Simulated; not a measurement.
GeH7NSSi (`N[SiH2][GeH2][SH]`). Charge 0, multiplicity 1.

```xyz
11

N    -0.761    1.237   -1.628
Si   -0.624    0.722    0.008
Ge    0.768   -1.205    0.168
S     0.921   -1.774    2.327
H    -0.976    2.199   -1.832
H    -1.148    0.625   -2.328
H    -1.904    0.388    0.701
H     0.020    1.831    0.761
H     2.180   -0.995   -0.414
H     0.157   -2.458   -0.486
H     1.368   -0.571    2.724
```

**Question.** List the harmonic frequencies (cm⁻¹, unscaled) at PBE0-D4/def2-TZVP. (Best estimate.)

**Answer.** The program gave: 38, 72, 138, 145, 214, 334, 354, 373, 402, 504, 604, 676, 682, 791, 809, 850, 872, 916, 951, 1583, 2123, 2140, 2176, 2216, 2712, 3602, 3696.

**Question.** Is this a minimum?

**Answer.** Yes, all 27 modes are real.

**Question.** Give the ideal-gas thermochemistry at 298.15 K and 1 bar (rigid rotor, harmonic oscillator; point group C1, symmetry number 1).

**Answer.** Zero-point energy 179.3 kJ/mol; H(298) − E = 204.7 kJ/mol; entropy 390.1 J/(mol·K), of which translation 171.7, rotation 117.2, vibration 101.3; G(298) − E = 88.3 kJ/mol. Modes under 100 cm⁻¹ are hindered rotations or soft bends, so the harmonic entropy is rough.

**Question.** And at 400, 500, 600, 800 and 1000 K?

**Answer.** 
```json
{"T (K)": "400", "H − E (kJ/mol)": "219.0", "S (J/mol/K)": "431.4", "G − E (kJ/mol)": "46.4"}
{"T (K)": "500", "H − E (kJ/mol)": "234.9", "S (J/mol/K)": "466.7", "G − E (kJ/mol)": "1.5"}
{"T (K)": "600", "H − E (kJ/mol)": "252.0", "S (J/mol/K)": "498.0", "G − E (kJ/mol)": "-46.8"}
{"T (K)": "800", "H − E (kJ/mol)": "289.4", "S (J/mol/K)": "551.6", "G − E (kJ/mol)": "-151.9"}
{"T (K)": "1000", "H − E (kJ/mol)": "329.8", "S (J/mol/K)": "596.7", "G − E (kJ/mol)": "-266.8"}
```

**Question.** Rotational constants (cm⁻¹)?

**Answer.** 0.207, 0.04238, 0.03638.

Wall-clock times of runs on this molecule (11 atoms): PBE0-D4/def2-TZVP relaxation, 21 s; PBE0-D4/def2-TZVP vibrational analysis, 90 s. They ran on 4 threads of Intel Xeon 6975P-C. The hosts were shared with other jobs. The program was a development build.
